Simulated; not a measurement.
Results of a calculation; reference values are marked as such.
The erbium ion Er2+, 66 electrons, occupied as [Kr] 4d10 4f12 5s1 5p6 6s1 (not the ground configuration). Code: a radial shooting solver on a logarithmic mesh with Libxc functionals. Model: Dirac Kohn-Sham, SOGGA, spin-unpolarised, spherical densities, finite nucleus; open shells fill j = l - 1/2 first; Fermi nuclear charge, rms radius 5.2516 fm.

Normalised radial functions P(r) = r R(r) (large component), r in bohr:

| r | 4d5/2 | 6s1/2 | 5d5/2 |
|---|---|---|---|
| 0.002117 | 0.0001 | 0.0329 | 0.0000 |
| 0.002869 | 0.0002 | 0.0404 | 0.0000 |
| 0.003888 | 0.0004 | 0.0484 | 0.0001 |
| 0.00527 | 0.0009 | 0.0561 | 0.0002 |
| 0.007085 | 0.0021 | 0.0617 | 0.0005 |
| 0.009602 | 0.0050 | 0.0630 | 0.0012 |
| 0.01301 | 0.0113 | 0.0562 | 0.0028 |
| 0.01764 | 0.0251 | 0.0373 | 0.0061 |
| 0.02371 | 0.0528 | 0.0048 | 0.0129 |
| 0.03214 | 0.1082 | -0.0401 | 0.0265 |
| 0.04355 | 0.2086 | -0.0835 | 0.0510 |
| 0.05903 | 0.3695 | -0.0993 | 0.0901 |
| 0.08 | 0.5833 | -0.0592 | 0.1417 |
| 0.1076 | 0.7779 | 0.0350 | 0.1873 |
| 0.1458 | 0.8134 | 0.1301 | 0.1913 |
| 0.1975 | 0.4967 | 0.1198 | 0.1062 |
| 0.2677 | -0.2122 | -0.0352 | -0.0728 |
| 0.36 | -1.0040 | -0.1936 | -0.2529 |
| 0.4878 | -1.4378 | -0.1493 | -0.2939 |
| 0.6611 | -1.2612 | 0.1161 | -0.1072 |
| 0.896 | -0.7428 | 0.3309 | 0.2307 |
| 1.214 | -0.2921 | 0.2311 | 0.5517 |
| 1.633 | -0.0750 | -0.1468 | 0.7110 |
| 2.213 | -0.0104 | -0.5391 | 0.6692 |
| 2.999 | -0.0007 | -0.6565 | 0.4788 |
| 4.064 | 0.0000 | -0.4676 | 0.2499 |
| 5.464 | 0.0000 | -0.2023 | 0.0889 |
| 7.405 | 0.0000 | -0.0449 | 0.0173 |
| 10.04 | 0.0000 | -0.0044 | 0.0015 |

4d5/2: eigenvalue -182.55 eV, 1 radial node at r = 0.247 bohr, <r> = 0.589 bohr, 90 % of the charge inside 0.887 bohr. 6s1/2: eigenvalue -16.824 eV, 5 radial nodes at r = 0.0246, 0.0975, 0.253, 0.587, 1.48 bohr, <r> = 3.17 bohr, 90 % of the charge inside 4.54 bohr. 5d5/2 (empty): eigenvalue -16.639 eV, 2 radial nodes at r = 0.240, 0.734 bohr, <r> = 2.24 bohr, 90 % of the charge inside 3.46 bohr.

Run time: the calculation behind this took 0.26 s on one thread (processor not recorded).
